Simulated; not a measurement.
Question: The table gives one normalised radial function P(r) = r R(r) of Pa4+ in [Rn] 5f1 (r in bohr). Method: scalar-relativistic Kohn-Sham, BLYP, spin-polarised, spherical densities, finite nucleus; open shells are filled with parallel spins first (spin-orbit coupling, left out, can overturn this in heavy ions); Fermi nuclear charge, rms radius 5.6995 fm; computed with a radial shooting solver on a logarithmic mesh with Libxc functionals.

r	P
0.001777	0.0054
0.00239	0.0086
0.003187	0.0135
0.004285	0.0212
0.005761	0.0330
0.007684	0.0498
0.01033	0.0736
0.01378	0.1033
0.01853	0.1368
0.02471	0.1630
0.03322	0.1646
0.04466	0.1158
0.05957	0.0063
0.08009	-0.1423
0.1068	-0.2314
0.1436	-0.1473
0.1915	0.1082
0.2575	0.3211
0.3462	0.1847
0.4618	-0.2379
0.6209	-0.4889
0.8281	-0.1801
1.113	0.4767
1.485	0.8809
1.996	0.7842
2.684	0.4114
3.58	0.1302
4.813	0.0201

Which n and l does it have? It may be an empty orbital.

Answer: n = 6, l = 1: the number of nodes gives n - l - 1 = 4, the rise at small r (about r^(l+1), flatter next to the nucleus through relativity) gives l, and the extent must fit the shell. The curve is that of 6p down; the table hardly tells the two spins apart. 6p down: eigenvalue -56.199 eV, 4 radial nodes at r = 0.0604, 0.172, 0.396, 0.902 bohr, <r> = 1.77 bohr, 90 % of the charge inside 2.52 bohr.

The calculation behind this took 0.34 s (wall time) on one thread (processor not recorded).
